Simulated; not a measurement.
Input and output for Al(OMe2)H3 (C2H9AlO).

```yaml
crystal:
  periodic: [false, false, false]
  atoms:
    - {symbol: Al, position_ang: [0.201228, -0.348313, -1.803548]}
    - {symbol: O, position_ang: [0.118007, -0.199717, 0.192866]}
    - {symbol: C, position_ang: [-1.106648, -0.470152, 0.856727]}
    - {symbol: C, position_ang: [0.942002, 0.755074, 0.843278]}
    - {symbol: H, position_ang: [-1.627991, -1.238691, 0.272842]}
    - {symbol: H, position_ang: [-1.724842, 0.441062, 0.913027]}
    - {symbol: H, position_ang: [-0.901022, -0.847507, 1.870599]}
    - {symbol: H, position_ang: [0.433234, 1.731759, 0.896429]}
    - {symbol: H, position_ang: [1.185454, 0.402465, 1.857664]}
    - {symbol: H, position_ang: [1.861246, 0.845506, 0.251381]}
    - {symbol: H, position_ang: [1.795984, -0.351778, -1.971219]}
    - {symbol: H, position_ang: [-0.568797, 1.003319, -2.212209]}
    - {symbol: H, position_ang: [-0.607865, -1.723027, -1.967827]}
basis:
  gaussian: {orbitals: 6-31G}
hamiltonian: {xc: {name: B97}}
output: {forces: true}
```

```sh
$ dft run in.yaml --threads 4 --pin off --events-out ev --progress --plain --max-ram 3916MiB
```

It prints (some lines left out):

```
Functional definition: B97
755 factors; integrals over basis functions are off by at most 1.9e-4 eV
mean field evaluation 1: about -10856.8308 eV, gradient 3.3e1 eV
mean field evaluation 2: about -10856.2568 eV, gradient 3.9e1 eV
mean field evaluation 4: about -10859.5011 eV, gradient 1.9e0 eV
mean field evaluation 8: about -10859.6914 eV, gradient 1.3e-1 eV
mean field evaluation 16: about -10859.6915 eV, gradient 2.1e-5 eV
mean field -10859.69147426 eV, -399.0863007159 hartree, gradient 2.1e-5 eV, S^2 0.000000; 0 other end points of the search recorded, 0 dependent functions left out
reference -10859.69150169 eV, -399.0863017237 hartree; 21, 21 occupied and 37, 37 virtual orbitals, 755 factors
Total energy: -10859.69150169 eV, -399.0863017237 hartree
Atom 0 at     0.201228    -0.348313    -1.803548 Å, force     0.056823    -0.101331    -0.023040 eV/Å
Atom 1 at     0.118007    -0.199717     0.192866 Å, force     0.263968    -0.454784    -1.109856 eV/Å
Atom 2 at    -1.106648    -0.470152     0.856727 Å, force    -1.350509    -0.462491     0.656423 eV/Å
Atom 3 at     0.942002     0.755074     0.843278 Å, force     1.054016     0.975460     0.642821 eV/Å
Atom 4 at    -1.627991    -1.238691     0.272842 Å, force     0.085523     0.130541     0.119498 eV/Å
Atom 5 at    -1.724842     0.441062     0.913027 Å, force     0.054231    -0.117230     0.006629 eV/Å
Atom 6 at    -0.901022    -0.847507     1.870599 Å, force    -0.049568     0.050723    -0.121698 eV/Å
Atom 7 at     0.433234     1.731759     0.896429 Å, force     0.078138    -0.103971     0.007138 eV/Å
Atom 8 at     1.185454     0.402465     1.857664 Å, force    -0.022760     0.066564    -0.121928 eV/Å
Atom 9 at     1.861246     0.845506     0.251381 Å, force    -0.153333    -0.012643     0.121311 eV/Å
Atom 10 at     1.795984    -0.351778    -1.971219 Å, force     0.224379     0.018039    -0.053099 eV/Å
Atom 11 at    -0.568797     1.003319    -2.212209 Å, force    -0.112497     0.196014    -0.071977 eV/Å
Atom 12 at    -0.607865    -1.723027    -1.967827 Å, force    -0.128411    -0.184890    -0.052222 eV/Å
Dipole moment:    -0.135051     0.231543     1.073340 e Å
```

It took 3.8 s on 4 threads of Arm Neoverse N1 on a shared host.
